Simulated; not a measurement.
All-electron atom: Pa3+ in [Rn] 5f2.

Calculated with a radial shooting solver on a logarithmic mesh with Libxc functionals: non-relativistic Kohn-Sham, LB94 model potential, spin-polarised, spherical densities, point nucleus; open shells are filled with parallel spins first (spin-orbit coupling, left out, can overturn this in heavy ions); relativity is left out, which matters for an element this heavy.

Energy parts (eV):
| part | energy |
|---|---|
| kinetic | 681723.14 |
| electron-nucleus | -1614301.23 |
| Hartree | 263656.69 |
(The LB94 potential has no energy functional, so no total or exchange-correlation energy is given.)

Orbitals (lengths in bohr, moments of r in powers of bohr; <r^-3> diverges for s and p1/2):
\begin{tabular}{lrrrrr}
orbital & occ. & eigenvalue (eV) & <r> & <r^-3> & <1/r> \\ \hline
1s up & 1 & -98449.86 & 0.01661 & - & 90.48 \\
1s down & 1 & -98449.86 & 0.01661 & - & 90.48 \\
2s up & 1 & -17068.77 & 0.06952 & - & 21.45 \\
2s down & 1 & -17068.79 & 0.06952 & - & 21.45 \\
2p up & 3 & -16515.72 & 0.05861 & 27300 & 21.51 \\
2p down & 3 & -16515.72 & 0.05861 & 27300 & 21.51 \\
3s up & 1 & -4310.712 & 0.1732 & - & 8.434 \\
3s down & 1 & -4310.608 & 0.1732 & - & 8.434 \\
3p up & 3 & -4038.774 & 0.1642 & 6161 & 8.404 \\
3p down & 3 & -4038.688 & 0.1642 & 6162 & 8.404 \\
3d up & 5 & -3528.843 & 0.1424 & 1120 & 8.356 \\
3d down & 5 & -3528.799 & 0.1424 & 1120 & 8.356 \\
4s up & 1 & -1102.558 & 0.3712 & - & 3.794 \\
4s down & 1 & -1102.477 & 0.3713 & - & 3.793 \\
4p up & 3 & -977.2960 & 0.3708 & 1565 & 3.721 \\
4p down & 3 & -977.2131 & 0.3709 & 1564 & 3.720 \\
4d up & 5 & -743.6297 & 0.3674 & 261.3 & 3.574 \\
4d down & 5 & -743.5353 & 0.3675 & 261.2 & 3.573 \\
4f up & 7 & -420.7220 & 0.3551 & 66.88 & 3.339 \\
4f down & 7 & -420.5998 & 0.3552 & 66.85 & 3.338 \\
5s up & 1 & -260.7396 & 0.7703 & - & 1.756 \\
5s down & 1 & -260.6708 & 0.7697 & - & 1.757 \\
5p up & 3 & -212.9522 & 0.8048 & 369.6 & 1.666 \\
5p down & 3 & -212.8294 & 0.8039 & 370.7 & 1.668 \\
5d up & 5 & -129.8786 & 0.8991 & 50.72 & 1.464 \\
5d down & 5 & -129.6049 & 0.8971 & 51.02 & 1.467 \\
5f up & 2 & -37.9517 & 1.305 & 6.451 & 1.002 \\
5f down & 0 & -37.2765 & 1.301 & 6.551 & 1.007 \\
6s up & 1 & -63.1603 & 1.691 & - & 0.7671 \\
6s down & 1 & -62.1905 & 1.696 & - & 0.7651 \\
6p up & 3 & -49.4213 & 1.886 & 64.57 & 0.6816 \\
6p down & 3 & -48.5420 & 1.897 & 63.57 & 0.6774 \\
6d up & 0 & -29.6928 & 2.490 & 5.760 & 0.5046 \\
6d down & 0 & -29.1485 & 2.520 & 5.492 & 0.4970 \\
7s up & 0 & -25.2766 & 3.499 & - & 0.3657 \\
7s down & 0 & -25.0725 & 3.520 & - & 0.3637 \\
\end{tabular}

The highest occupied level is 5f up at -37.952 eV. The spin density at the nucleus is -0.1943 e/bohr^3 (1s -0.0010, 2s 0.0202, 3s -0.3557, 4s 0.6282, 5s -0.9269, 6s 0.4410). Summed over all electrons, <r^2> = 54.68 bohr^2, which gives a Langevin (diamagnetic) susceptibility term of -43.3 x 10^-6 cm^3/mol. Spin moment in Bohr magnetons: 2. The density falls to 0.001 e/bohr^3 at r = 3.68 bohr.

Run time: the run behind this took 0.29 s of wall time on one thread (processor not recorded).
